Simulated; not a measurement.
Results of a calculation; reference values are marked as such.
Q: Coulomb parameter of the 4f shell of the erbium ion Er+ in the model configuration [Xe] 4f11 5d1 6s1, as a second difference U = [E(n + 0.25) + E(n - 0.25) - 2 E(n)] / (0.25)^2 with all orbitals relaxed. "Bare": the charge of the atom changes with n. "Screened": the 5d shell takes up the change at fixed total charge, which measures U(4f,4f) + U(5d,5d) - 2 U(4f,5d). Level of theory: scalar-relativistic Kohn-Sham, PBE, spin-unpolarised, spherical densities, finite nucleus; Fermi nuclear charge, rms radius 5.2516 fm (a radial shooting solver on a logarithmic mesh with Libxc functionals). Estimate both.

A: U(bare) = 16.018 eV, U(screened by 5d) = 5.329 eV, against the Slater integral F0(4f,4f) = 32.926 eV with frozen orbitals.

Timing: 5 timed runs behind this took 0.12 s of wall time each, on one thread (processor not recorded).
